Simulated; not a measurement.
Results of a calculation; reference values are marked as such.
Species: Ta2+. Configuration: [Xe] 4f14 5d3 (the NIST ground configuration). Level of theory: Dirac Kohn-Sham, BP86, spin-unpolarised, spherical densities, point nucleus; open shells fill j = l - 1/2 first (a radial shooting solver on a logarithmic mesh with Libxc functionals).

Unscreened Slater integrals over Kohn-Sham orbitals (hartree). Large and small components are both included. Empty in this configuration: 6s1/2.

integral            value
F0(5d3/2,5d3/2)   0.46315
F2(5d3/2,5d3/2)   0.23716
F0(5d3/2,4f7/2)   0.60286
F2(5d3/2,4f7/2)   0.13618
G3(5d3/2,4f7/2)  0.047410
G5(5d3/2,4f7/2)  0.036308
F0(5d3/2,4f5/2)   0.60380
F2(5d3/2,4f5/2)   0.13394
G1(5d3/2,4f5/2)  0.054791
G3(5d3/2,4f5/2)  0.045751
F0(5d3/2,5p3/2)   0.54028
F2(5d3/2,5p3/2)   0.25892
G1(5d3/2,5p3/2)   0.30854
G3(5d3/2,5p3/2)   0.18877
F0(5d3/2,6s1/2)   0.35797
G2(5d3/2,6s1/2)   0.10656
F0(4f7/2,4f7/2)    1.4387
F2(4f7/2,4f7/2)   0.68752
F4(4f7/2,4f7/2)   0.43214
F6(4f7/2,4f7/2)   0.31112
F0(4f7/2,4f5/2)    1.4503
F2(4f7/2,4f5/2)   0.69344
F4(4f7/2,4f5/2)   0.43594
G2(4f7/2,4f5/2)   0.69094
G4(4f7/2,4f5/2)   0.43444
G6(4f7/2,4f5/2)   0.31283
F0(4f7/2,5p3/2)   0.83210
F2(4f7/2,5p3/2)   0.26351
G2(4f7/2,5p3/2)   0.12040
G4(4f7/2,5p3/2)  0.095696
F0(4f7/2,6s1/2)   0.40898
G3(4f7/2,6s1/2)  0.013988
F0(4f5/2,4f5/2)    1.4622
F2(4f5/2,4f5/2)   0.69962
F4(4f5/2,4f5/2)   0.43994
F0(4f5/2,5p3/2)   0.83436
F2(4f5/2,5p3/2)   0.26056
G2(4f5/2,5p3/2)   0.11645
G4(4f5/2,5p3/2)  0.093045
F0(4f5/2,6s1/2)   0.40937
G3(4f5/2,6s1/2)  0.013684
F0(5p3/2,5p3/2)   0.67955
F2(5p3/2,5p3/2)   0.36522
F0(5p3/2,6s1/2)   0.38431
G1(5p3/2,6s1/2)  0.035707
F0(6s1/2,6s1/2)   0.31318

Time and hardware: the calculation behind this took 0.33 s of wall time on one thread (processor not recorded).
